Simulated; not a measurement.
Values are calculated unless marked as measured or tabulated.
Fm84+, 16 electrons, occupied as [Ne] 3s2 3p4. Level of theory: scalar-relativistic Kohn-Sham, LDA (Slater exchange, VWN5 correlation), spin-polarised, spherical densities, finite nucleus; open shells are filled with parallel spins first (spin-orbit coupling, left out, can overturn this in heavy ions); Fermi nuclear charge, rms radius 5.89 fm (estimated from 0.836 A^(1/3) + 0.57 fm) (a radial shooting solver on a logarithmic mesh with Libxc functionals).

Normalised radial functions P(r) = r R(r), r in bohr:

```
   r/bohr * 2s down (the largest magnitude, 4.6, reaches the edge; | marks zero)
 0.001452                             |          *
 0.001802                             |           *
 0.002236                             |            *
 0.002753                             |             *
 0.003417                             |              *
  0.00424                             |              *
 0.005221                             |              *
 0.006479                             |             *
 0.008042                             |           *
 0.009901                             |        *
  0.01229                             |   *
  0.01525                           * |
  0.01878                     *       |
   0.0233             *               |
  0.02892       *                     |
  0.03561   *                         |
   0.0442  *                          |
  0.05485     *                       |
  0.06753          *                  |
  0.08382                 *           |
    0.104                      *      |
   0.1281                          *  |
    0.159                            *|
   0.1973                             *
   0.2429                             *
   0.3015                             *
   0.3741                             *
```

2s down: eigenvalue -35436 eV, 1 radial node at r = 0.0144 bohr, <r> = 0.0500 bohr, 90 % of the charge inside 0.0783 bohr.

Run time: the calculation behind this took 0.12 s (wall time) on one thread (processor not recorded).
